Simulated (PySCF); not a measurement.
Several molecules and their computed UV-vis stick spectra, shuffled. Method: TDDFT PBE0/def2-SVPD, vertical, gas phase, core orbitals frozen in the response (PySCF). Geometries: GFN2-xTB; one conformer of each isolated species. Triplets are in the Tamm–Dancoff approximation.

A. `N#C[C@H](F)OC1C=C1`
B. `[H]/N=C\CCC(N)=O`
C. `O=C1OC[C@H](F)O1`
D. `C(/C=C(\F)CC#N)=O`
E. `O1C(C=C([SiH2]F)C1=O)=O`

Lowest singlet levels (six at most, fewer where fewer were computed) with oscillator strengths:

1. 347 nm (f 0.000); 208 nm (f 0.484); 185 nm (f 0.002); 184 nm (f 0.007); 181 nm (f 0.008); 174 nm (f 0.001); T1 3.02 eV
2. 242 nm (f 0.001); 215 nm (f 0.000); 190 nm (f 0.001); 189 nm (f 0.003); 183 nm (f 0.001); 177 nm (f 0.008); T1 4.28 eV
3. 338 nm (f 0.000); 279 nm (f 0.000); 233 nm (f 0.086); 210 nm (f 0.004); 207 nm (f 0.294); 196 nm (f 0.015); T1 3.25 eV
4. 173 nm (f 0.000); 148 nm (f 0.009); 147 nm (f 0.010); 140 nm (f 0.147); 138 nm (f 0.025); 135 nm (f 0.021); T1 6.66 eV
5. 196 nm (f 0.002); 178 nm (f 0.031); 166 nm (f 0.029); 166 nm (f 0.024); 163 nm (f 0.007); 162 nm (f 0.004); T1 4.60 eV

Question: Which spectrum belongs to which structure?

Answer: 1 = D, 2 = B, 3 = E, 4 = C, 5 = A.
- A: S1 at 6.34 eV, HOMO-1→LUMO (88%); Löwdin shares by element: HOMO carbon 74% or more, oxygen 12%; LUMO carbon 74% or more, hydrogen 14% or more; HOMO -8.70 and LUMO -0.74 eV.
- B: S1 at 5.13 eV, HOMO→LUMO (84%), HOMO→LUMO+2 (9%); Löwdin shares by element: HOMO nitrogen 55% or more, carbon 22% or more, hydrogen 7% or more (atoms not listed hold the other 16%); LUMO carbon 40% or more, nitrogen 28% or more (atoms not listed hold the other 32%); HOMO -7.17 and LUMO -0.12 eV.
- C: S1 at 7.17 eV, HOMO→LUMO+1 (79%), HOMO→LUMO+2 (14%); Löwdin shares by element: HOMO oxygen 84%, carbon 10% or more; LUMO carbon 50%, hydrogen 14% or more (atoms not listed hold the other 37%); HOMO -9.27 and LUMO 0.20 eV.
- D: S1 at 3.57 eV, HOMO→LUMO (97%); Löwdin shares by element: HOMO oxygen 64%, carbon 24% or more, hydrogen 8% or more; LUMO carbon 59% or more, oxygen 22% (atoms not listed hold the other 19%); HOMO -7.98 and LUMO -2.42 eV.
- E: S1 at 3.67 eV, HOMO→LUMO (98%); Löwdin shares by element: HOMO oxygen 73%, carbon 6% or more (atoms not listed hold the other 21%); LUMO carbon 42% or more, oxygen 28% or more (atoms not listed hold the other 31%); HOMO -8.93 and LUMO -3.57 eV; point group Cs, 2 of its 6 listed states under f = 0.0005.
D and E have S1 within 0.10 eV of each other; their strongest listed levels stand at 5.96 eV (f 0.484) and 5.98 eV (f 0.294).

Cost: 5 timed runs behind this (TDDFT PBE0/def2-SVPD; inputs of 10 to 15 atoms) took 28 to 51 s of wall time each (median 38 s), on one thread of Arm Neoverse N1 or Arm Neoverse V1 (where recorded). Some hosts were shared, so the times are rough.
